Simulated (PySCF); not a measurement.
Computed XPS line lists of a few unrelated compounds.

Theory: delta-SCF UKS SCAN, pcX-2 on the ionised atom, pcseg-1 elsewhere, spin-free X2C (PySCF). Geometries: PBE0-D3(BJ)/def2-SVP; isolated species, one conformer each.

Line lists (1s up to Mg, 2p3/2 beyond, nothing for Br or Ti; areas count atoms within a level, one atom standing for each set equivalent by bonding):
1. C 1s: 290.25 eV; Cl 2p3/2: 205.86 eV
2. B 1s: 197.34 eV; O 1s: 539.47 eV; Si 2p3/2: 106.25 eV
3. C 1s: 290.49 (area 1), 290.53 (area 2), 291.35 (area 1) eV; N 1s: 404.85 eV
4. F 1s: 692.62 eV; Si 2p3/2: 108.74 eV; P 2p3/2: 136.97 eV

Structures:
A. `F[Si@H](P)Br`
B. `OB(O)[SiH3]`
C. `C1CC1CN`
D. `[CH3][Ti]([Cl])([Cl])[Cl]`

**Question.** Which list belongs to which compound?

**Answer.** 
- 1 = D: no other candidate has this set of levels. C 1s: 290.25 methyl carbon; Cl 2p3/2: 205.86 chlorine bonded to Ti (×3).
- 2 = B: no other candidate has this set of levels. B 1s: 197.34 three-coordinate boron; O 1s: 539.47 boron-bound oxygen (×2); Si 2p3/2: 106.25 SiH3 silicon.
- 3 = C: no other candidate has this set of levels. C 1s: 290.49 three-membered-ring carbon, 290.53 three-membered-ring carbon (×2), 291.35 sp3 carbon bound to nitrogen; N 1s: 404.85 primary amine nitrogen.
- 4 = A: no other candidate has this set of levels. F 1s: 692.62 silicon-bound fluorine; Si 2p3/2: 108.74 fluorine-bound silicon; P 2p3/2: 136.97 three-coordinate phosphorus.

The 2p values aren't plain energy differences: one relaxed spin-free 2p hole is combined with a matrix within the shell (ground-state 2p orbital-energy differences and spin–orbit coupling). 2p3/2, the mean of its two sublevels, lies a third of the splitting below the shell's mean and 2p1/2 two thirds above it; the statistical areas are 2:1.

Timing: 4 timed runs behind this (inputs of 7 to 14 atoms) needed 17 to 49 s of wall time each, on one thread of Arm Neoverse N1 or Arm Neoverse V2 (where recorded). Some hosts were shared with other jobs, which can slow a run.
